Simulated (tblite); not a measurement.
Species: C6H10BClO.
SMILES with atom numbers: `[BH2:1]/[C:2]([O:3][CH3:4])=[C:5]([Cl:6])/[CH:7]=[CH:8]\[CH3:9]` (hydrogens: H10, H11 on B1; H12, H13, H14 on C4; H15 on C7; H16 on C8; H17, H18, H19 on C9)

Computed with GFN2-xTB (tblite), gas phase: L-BFGS steps from a force-field or distance-geometry start until the largest atomic force falls under 0.01 eV/Å.

Step 9: E = -754.7323 eV
```
atom  x, y, z in Å  |  force x, y, z in eV/Å
B1     -2.0314   -1.4859    0.5457   -0.016   0.022   0.004
C2     -1.1100   -0.3066    0.1879    0.030   0.004  -0.014
O3     -1.3757    0.6176   -0.8087    0.019  -0.031   0.072
C4     -2.5844    0.5339   -1.5234    0.070   0.040   0.015
C5      0.1030   -0.0794    0.7830    0.004  -0.067   0.019
Cl6     0.6554   -1.1021    2.0504    0.028  -0.011  -0.012
C7      0.9699    1.0382    0.4512   -0.013  -0.014   0.001
C8      2.2942    1.0019    0.2893   -0.006   0.020  -0.039
C9      3.1547   -0.2189    0.3508   -0.068   0.041   0.005
H10    -1.7052   -2.2436    1.3728   -0.032   0.040  -0.050
H11    -3.0522   -1.6479    0.0032   -0.015  -0.008  -0.004
H12    -2.5450    1.3760   -2.2145   -0.080  -0.022  -0.027
H13    -2.6626   -0.3995   -2.0910    0.023   0.027   0.046
H14    -3.4580    0.6351   -0.8711    0.045  -0.008  -0.004
H15     0.4353    1.9697    0.3078    0.022  -0.031  -0.078
H16     2.7996    1.9271    0.0445   -0.010  -0.016   0.046
H17     3.2613   -0.5593    1.3803    0.036   0.029  -0.012
H18     4.1456   -0.0175   -0.0520   -0.077  -0.001   0.009
H19     2.6957   -1.0296   -0.2138    0.042  -0.015   0.023
```

Step 10: E = -754.7339 eV
```
atom  x, y, z in Å  |  force x, y, z in eV/Å
B1     -2.0345   -1.4848    0.5450    0.018   0.045  -0.007
C2     -1.1106   -0.3076    0.1885    0.045   0.026  -0.020
O3     -1.3745    0.6180   -0.8070    0.016  -0.018   0.053
C4     -2.5825    0.5347   -1.5226    0.055   0.022   0.024
C5      0.1035   -0.0807    0.7816    0.010  -0.078   0.048
Cl6     0.6578   -1.1037    2.0510    0.010   0.018  -0.050
C7      0.9691    1.0385    0.4487   -0.027  -0.042   0.013
C8      2.2935    1.0013    0.2879   -0.049   0.037  -0.019
C9      3.1527   -0.2187    0.3512   -0.047   0.038   0.001
H10    -1.7054   -2.2403    1.3699   -0.027  -0.001  -0.008
H11    -3.0534   -1.6483    0.0023   -0.044  -0.007  -0.017
H12    -2.5448    1.3764   -2.2145   -0.077  -0.031  -0.017
H13    -2.6607   -0.4003   -2.0879    0.026   0.036   0.035
H14    -3.4555    0.6336   -0.8689    0.040   0.004  -0.011
H15     0.4338    1.9699    0.3043    0.029  -0.045  -0.073
H16     2.7987    1.9269    0.0473    0.006  -0.001   0.031
H17     3.2633   -0.5579    1.3795    0.022   0.021   0.027
H18     4.1418   -0.0173   -0.0514   -0.015   0.016  -0.018
H19     2.6979   -1.0307   -0.2125    0.006  -0.040   0.008
```

Step 11: E = -754.7355 eV
```
atom  x, y, z in Å  |  force x, y, z in eV/Å
B1     -2.0373   -1.4828    0.5440    0.031   0.044  -0.017
C2     -1.1105   -0.3084    0.1890    0.040   0.028  -0.017
O3     -1.3729    0.6185   -0.8044    0.023   0.019   0.016
C4     -2.5797    0.5357   -1.5212    0.028   0.002   0.028
C5      0.1043   -0.0831    0.7810    0.014  -0.059   0.051
Cl6     0.6604   -1.1051    2.0508    0.001   0.024  -0.062
C7      0.9676    1.0380    0.4465   -0.031  -0.056   0.019
C8      2.2920    1.0012    0.2862   -0.067   0.033   0.006
C9      3.1500   -0.2179    0.3516   -0.008   0.016  -0.002
H10    -1.7062   -2.2371    1.3668   -0.021  -0.034   0.028
H11    -3.0553   -1.6487    0.0013   -0.052   0.000  -0.022
H12    -2.5461    1.3763   -2.2148   -0.058  -0.032  -0.005
H13    -2.6582   -0.4005   -2.0841    0.031   0.031   0.019
H14    -3.4523    0.6322   -0.8670    0.026   0.017  -0.006
H15     0.4329    1.9692    0.2995    0.019  -0.052  -0.063
H16     2.7980    1.9269    0.0506    0.014   0.016   0.014
H17     3.2656   -0.5559    1.3792    0.005   0.020   0.052
H18     4.1376   -0.0168   -0.0513    0.034   0.033  -0.041
H19     2.7002   -1.0325   -0.2110   -0.028  -0.050   0.002
```

Step 12: E = -754.7368 eV
```
atom  x, y, z in Å  |  force x, y, z in eV/Å
B1     -2.0397   -1.4803    0.5427    0.023   0.017  -0.019
C2     -1.1098   -0.3088    0.1892    0.017   0.017  -0.012
O3     -1.3708    0.6196   -0.8018    0.029   0.056  -0.020
C4     -2.5765    0.5368   -1.5193    0.001  -0.011   0.025
C5      0.1053   -0.0863    0.7810    0.007  -0.021   0.030
Cl6     0.6630   -1.1062    2.0496    0.002   0.007  -0.046
C7      0.9655    1.0365    0.4447   -0.019  -0.048   0.017
C8      2.2895    1.0016    0.2847   -0.045   0.010   0.028
C9      3.1473   -0.2169    0.3520    0.031  -0.010  -0.003
H10    -1.7074   -2.2345    1.3642   -0.021  -0.047   0.044
H11    -3.0580   -1.6490   -0.0001   -0.036   0.012  -0.015
H12    -2.5482    1.3755   -2.2152   -0.034  -0.025   0.005
H13    -2.6551   -0.4001   -2.0800    0.036   0.015   0.002
H14    -3.4486    0.6311   -0.8652    0.008   0.026   0.007
H15     0.4322    1.9675    0.2935   -0.004  -0.051  -0.052
H16     2.7976    1.9271    0.0541    0.008   0.023  -0.001
H17     3.2679   -0.5536    1.3797   -0.012   0.025   0.051
H18     4.1340   -0.0156   -0.0519    0.054   0.042  -0.051
H19     2.7020   -1.0350   -0.2093   -0.047  -0.037   0.010
```

Question: Estimate the geometry and energy of step 13. (The exact step hangs on the optimiser's Hessian estimate; all steps are aligned on step 12, rigid shifts and turns removed.)

Answer: E = -754.7379 eV, largest force 0.080 eV/Å
```
atom  x, y, z in Å  |  force x, y, z in eV/Å
B1     -2.0414   -1.4781    0.5414    0.007  -0.016  -0.014
C2     -1.1090   -0.3088    0.1891   -0.008   0.004  -0.010
O3     -1.3686    0.6214   -0.8001    0.026   0.067  -0.036
C4     -2.5739    0.5374   -1.5174   -0.013  -0.010   0.016
C5      0.1061   -0.0891    0.7815   -0.004   0.013  -0.001
Cl6     0.6652   -1.1069    2.0477    0.007  -0.021  -0.018
C7      0.9635    1.0346    0.4435    0.005  -0.026   0.011
C8      2.2871    1.0019    0.2840    0.001  -0.016   0.037
C9      3.1458   -0.2164    0.3523    0.053  -0.023  -0.002
H10    -1.7087   -2.2332    1.3629   -0.026  -0.039   0.037
H11    -3.0607   -1.6490   -0.0015   -0.008   0.023  -0.002
H12    -2.5504    1.3744   -2.2152   -0.014  -0.013   0.008
H13    -2.6520   -0.3996   -2.0768    0.037  -0.002  -0.007
H14    -3.4457    0.6307   -0.8635   -0.005   0.028   0.021
H15     0.4314    1.9651    0.2879   -0.027  -0.046  -0.041
H16     2.7972    1.9276    0.0568   -0.009   0.015  -0.008
H17     3.2696   -0.5513    1.3809   -0.018   0.032   0.030
H18     4.1322   -0.0139   -0.0533    0.043   0.038  -0.046
H19     2.7026   -1.0376   -0.2077   -0.045  -0.010   0.026
```

The energy changes by -0.0010 eV. The first-order estimate −F·Δx gives -0.0015 eV and the mean of the old and new forces, exact on a quadratic surface, -0.0010 eV. The step makes an angle of 61° with the force vector and moves no atom by more than 0.006 Å.

What follows is the cost of the whole relaxation. On one thread of an Arm Neoverse N1, shared host with 64 logical CPUs at a one-minute load of 62, this took 2.0 s wall.
